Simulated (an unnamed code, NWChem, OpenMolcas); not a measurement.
Errors in the atomisation enthalpy at 298 K

9 molecules holding an element past argon; the atomisation enthalpy at 298 K in kJ/mol, computed less measured. Shapes, held fixed at every level: PBE0-D4/def2-TZVP. Flexible molecules stand in one conformer, not always the lowest. Thermal terms are harmonic and unscaled (B3LYP/6-31G*, PBE/def2-SVP, PBE0-D4/def2-TZVP); the spin-orbit lowering of the free atoms is taken from their spectra. Programs: unnamed code, NWChem 7.3.0, OpenMolcas 26.06. A level may come from different programs for different species; with the same settings they agree closely. Measured values: Active Thermochemical Tables, CRC Handbook of Chemistry and Physics, NIST-JANAF tables.

Levels: A = HF/3-21G; B = HF/def2-TZVPP; C = PBE0-D4/def2-TZVPP; D = CCSD(T)/def2-SVP.

```csv
molecule,from tabulated heats,A,B,C,D
BI3 (boron triiodide),819,-388,-295,+71,-40
SiH2Br2 (dibromosilane),1300,-583,-335,-6,-114
CBrF3 (bromofluoroform),1719,-844,-660,+16,-113
CH2I2 (diiodomethane),1247,-493,-450,+10,-111
CHBr2Cl (chlorodibromomethane),1283,-644,-513,+16,-134
C2H3I (vinyl iodide),2064,-685,-609,+11,-117
C2H5I (SMILES CCI),2638,-779,-712,+9,-133
C3H7Br (1-bromopropane),3875,-1115,-1012,+19,-173
C3H7I (SMILES CCCI),3813,-1100,-1006,+26,-169
```

Task: Sum up the errors.

Result: 
```
             level                   kind  mean error  mean absolute error  worst case
          HF/3-21G           Hartree–Fock      -736.8                736.8      C3H7Br
     HF/def2-TZVPP           Hartree–Fock      -621.3                621.3      C3H7Br
PBE0-D4/def2-TZVPP          global hybrid       +19.1                 20.4         BI3
  CCSD(T)/def2-SVP  coupled cluster or CI      -122.7                122.7      C3H7Br
```

On this set PBE0-D4/def2-TZVPP has the smallest mean absolute error and HF/3-21G the largest. HF/3-21G is too low in 9 of 9; HF/def2-TZVPP is too low in 9 of 9; PBE0-D4/def2-TZVPP is too high in 8 of 9; CCSD(T)/def2-SVP is too low in 9 of 9. The heats of C3H7Br (1-bromopropane), C3H7I (1-iodopropane) come from older tables and can be uncertain by 10 kJ/mol or more. The molecules' own spin-orbit lowering is left out, so errors for iodides read a little too negative. Heats of the atoms come from ATcT where it has them, that of boron, 570 kJ/mol, from recent work. The levels differ in basis as well as in method. The tabulated values of BI3, SiH2Br2, CH2I2 are in doubt (older tables, estimates, or at odds with other calculations) and kept here. Over the 6 molecules whose values aren't doubted the mean absolute errors are A 861.2; B 752.0; C 16.2; D 139.8. For HF/3-21G and HF/def2-TZVPP and CCSD(T)/def2-SVP the error tends to grow with the atomisation enthalpy. Hartree–Fock lacks correlation and underbinds. Correlated wave functions converge slowly with the basis. For atoms past krypton def2 sets carry core potentials with scalar relativity. All-electron rows are non-relativistic unless named. Relativity is left out for Br. Outer-core shells of Br, I are correlated, in sets that cover them unevenly. The set is small.

Run times, on various AMD EPYC, Arm Neoverse and Intel Xeon processors (where recorded): PBE0-D4/def2-TZVPP single point in the unnamed code (9 runs, 4 to 11 atoms), 1.2 to 3.2 s each on 2 to 4 threads; CCSD(T)/def2-TZVPP single point in the unnamed code (9 runs, 4 to 11 atoms), 14 s to 3.1 min each on 2 to 4 threads; PBE0-D4/def2-TZVP vibrational analysis in the unnamed code (7 runs, 4 to 8 atoms), 26 to 51 s each on 2 to 4 threads. The times give a sense of scale, and aren't a controlled comparison. Some hosts were shared with other jobs. The unnamed code was a development build.
